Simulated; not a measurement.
Starting geometry of a relaxation: [HfCl3(OSiH3)]+ (intended: bonds 3 Cl–Hf, 1 Hf–O, 3 H–Si, 1 O–Si), every atom displaced at random, sigma 0.20 A.

```xyz
9

Hf     0.0053     0.6115     1.4675
Cl     1.9809     1.5804     2.2291
Cl    -0.8516     0.0335     2.8770
Cl    -0.8449     2.1590     0.5555
O      0.8363    -0.2883    -0.0683
Si     0.2500    -0.7401    -1.4916
H     -1.5790    -1.5449    -1.2081
H      0.7574    -2.0237    -2.3072
H     -0.5545     0.2127    -2.0540
```
Charge +1, spin multiplicity 2.

Level of theory: B3LYP (VWN5)/def2-TZVP with def2 ECPs, unrestricted.

After 31 energy evaluations the energy has fallen by 9.94 eV and the molecule has the intended connectivity, with the Hf–O–Si angle opened to nearly linear. Against the start: No longer counted as bonds: Hf1–Si6 (3.26 → 3.65 Å), a contact across the bridging oxygen rather than a true bond. The stretched Si6–H7 bond shortens (2.02 → 1.55 Å). The end point (Cs): minimum.

Final geometry:
```xyz
9

Hf     0.0373     0.9321     1.5152
Cl     2.3017     1.5423     1.6295
Cl    -0.6075    -0.4750     3.2388
Cl    -1.3785     2.7495     1.2688
O      0.0441    -0.1133    -0.2007
Si     0.0281    -0.9714    -1.6032
H     -1.4807    -1.3185    -1.6005
H      0.7743    -2.2375    -1.4756
H      0.2810    -0.1080    -2.7724
```

At the end point <S²> = 0.76. Spin–orbit coupling is left out, which matters for heavy atoms. The multiplicity was held at 2; other spin states were not compared, and one may lie lower. Bonds are judged by distance (1.2 times the sum of covalent radii, 1.32 for bridging hydrogen, 1.5 where pieces are held stiffly; atoms across a flat four-ring of two O, N, S or halogen bridges, and doubly bridged s-block atoms, are not joined).
